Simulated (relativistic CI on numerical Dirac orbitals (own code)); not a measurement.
One change at a time: Rf6+

Base calculation: Dirac-Coulomb-Breit CI, separate exchange-only KLI orbitals for each configuration, a model potential for QED, unscaled Slater integrals.

Configuration list (outside the closed core [Xe] 4f14): 5d¹⁰5f¹²6s²6p⁶, 5d¹⁰5f¹⁴6s²6p⁴, 5d¹⁰5f¹³6s²6p⁵, 5d¹⁰5f¹²6s²6p⁵6d, 5d¹⁰5f¹¹6s²6p⁶6d, 5d¹⁰5f¹¹6s²6p⁶7s, 5d¹⁰5f¹³6s²6p⁴6d, 5d¹⁰5f¹²6s²6p⁵6f, 5d¹⁰5f¹¹6s²6p⁶7p, 5d¹⁰5f¹²6s6p⁶6d, 5d¹⁰5f¹⁴6p⁶, 5d¹⁰5f¹⁴6s6p⁵, 5d¹⁰5f¹³6s6p⁶, 5d¹⁰5f¹³6s²6p⁴7s, 5d¹⁰5f¹²6s²6p⁴7s², 5d⁹5f¹³6s²6p⁶. Levels of other configurations are missing.

Variants: (1) configuration mixing switched off; (2) non-relativistic limit. Shifts of the energy above 5d¹⁰5f¹²6s²6p⁶ ³H6, in cm⁻¹, for the lowest level and the first level of each name with at least 55 % of one term (blank where a level changes its place among those of its configuration and J or its character, or is not in the variant):

```
             Level      Base     Δ(1)       Δ(2)
5d¹⁰5f¹²6s²6p⁶ ³H6       0.0      0.0        0.0
5d¹⁰5f¹²6s²6p⁶ ³F4    4091.7  +1003.6           
5d¹⁰5f¹²6s²6p⁶ ³H5   22383.1     -7.5   -22383.1
5d¹⁰5f¹²6s²6p⁶ ³F3   28460.4   +731.4   -21346.9
5d¹⁰5f¹²6s²6p⁶ ³P0   42727.1  +2023.1   -10551.5
5d¹⁰5f¹²6s²6p⁶ ³H4   48746.5                    
5d¹⁰5f¹²6s²6p⁶ ¹I6   49266.3   +453.5   -18910.5
5d¹⁰5f¹²6s²6p⁶ ³P1   53021.1   +985.8   -20845.4
5d¹⁰5f¹³6s²6p⁵ ³F4   68265.1   +257.5  -126792.1
5d¹⁰5f¹³6s²6p⁵ ³G5   69838.5   +699.0  -119839.4
5d¹⁰5f¹³6s²6p⁵ ³F3   88434.6   +729.2  -146961.6
5d¹⁰5f¹²6s²6p⁶ ¹S0  100558.5  +4331.5   -23556.0
5d¹⁰5f¹³6s²6p⁵ ³D1  102938.1  +1054.2  -144891.4
5d¹⁰5f¹⁴6s²6p⁴ ³P2  150048.5  -1794.0  -244299.6
```

At this charge configurations can still be misplaced by up to about 7 % of their energy. Terms inside the open d or f shell come out 10 to 20 % too wide with unscaled integrals. Levels and lines within the n = 5 or 6 shells can be off by up to 10 % or somewhat more, and those that change n by about 2 %, since core polarisation is missing. Levels that differ in their count of f electrons can be misplaced by several ten thousand cm⁻¹, since the correlation energy of f electrons is missing or only estimated; rates across such gaps can be off by orders of magnitude.

Ionisation energy from the two ground configurations alone: base 99.77 eV. The NIST ASD value (theoretical) is 102 eV. The gap of more than 2 % comes from missing correlation, or from a tabulated value that is itself an estimate.

LS names give the leading component of a level, which can be under half, so a name can repeat, a term be missing and a line seem to break the LS rules.

Timing: 3 timed runs behind this took 1.8 to 2.5 s of wall time each, on one thread (processor not recorded).
